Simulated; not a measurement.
Results of a calculation; reference values are marked as such.
Species: neutral curium. Configuration: [Rn] 5f7 6d1 7s2 (the NIST ground configuration). Level of theory: scalar-relativistic Kohn-Sham, Slater X-alpha with alpha = 0.667, spin-polarised, spherical densities, finite nucleus; open shells are filled with parallel spins first (spin-orbit coupling, left out, can overturn this in heavy ions); Fermi nuclear charge, rms radius 5.8153 fm (a radial shooting solver on a logarithmic mesh with Libxc functionals).

Normalised radial functions P(r) = r R(r), r in bohr:

r	6s down	5f up	7s down
0.0005249	0.0515	0.0000	0.0147
0.0007287	0.0638	0.0000	0.0181
0.001012	0.0780	0.0000	0.0222
0.001404	0.0939	0.0000	0.0267
0.001949	0.1107	0.0000	0.0315
0.002706	0.1264	0.0000	0.0360
0.003757	0.1376	0.0000	0.0392
0.005215	0.1389	0.0000	0.0395
0.007239	0.1225	0.0001	0.0349
0.01005	0.0798	0.0002	0.0227
0.01395	0.0055	0.0006	0.0016
0.01937	-0.0929	0.0017	-0.0265
0.02688	-0.1829	0.0053	-0.0520
0.03732	-0.2014	0.0152	-0.0573
0.05181	-0.0851	0.0404	-0.0241
0.07192	0.1434	0.0970	0.0409
0.09984	0.2911	0.2035	0.0828
0.1386	0.1116	0.3562	0.0312
0.1924	-0.2936	0.4853	-0.0840
0.2671	-0.3414	0.4442	-0.0955
0.3708	0.2155	0.1160	0.0648
0.5147	0.5775	-0.4176	0.1598
0.7145	0.0032	-0.8615	-0.0202
0.9918	-0.8489	-0.9661	-0.2410
1.377	-1.0005	-0.7645	-0.1571
1.911	-0.5693	-0.4636	0.1871
2.653	-0.1757	-0.2231	0.4861
3.683	-0.0277	-0.0852	0.5482
5.113	-0.0019	-0.0245	0.4024
7.098	0.0000	-0.0048	0.1961
9.853	0.0000	-0.0005	0.0590
13.68	0.0000	0.0000	0.0098

6s down: eigenvalue -51.969 eV, 5 radial nodes at r = 0.0142, 0.0591, 0.152, 0.333, 0.715 bohr, <r> = 1.35 bohr, 90 % of the charge inside 1.93 bohr. 5f up: eigenvalue -7.206 eV, 1 radial node at r = 0.401 bohr, <r> = 1.22 bohr, 90 % of the charge inside 1.96 bohr. 7s down: eigenvalue -3.181 eV, 6 radial nodes at r = 0.0142, 0.0591, 0.152, 0.331, 0.697, 1.62 bohr, <r> = 4.10 bohr, 90 % of the charge inside 6.14 bohr.

The calculation behind this took 0.38 s on one thread (processor not recorded).
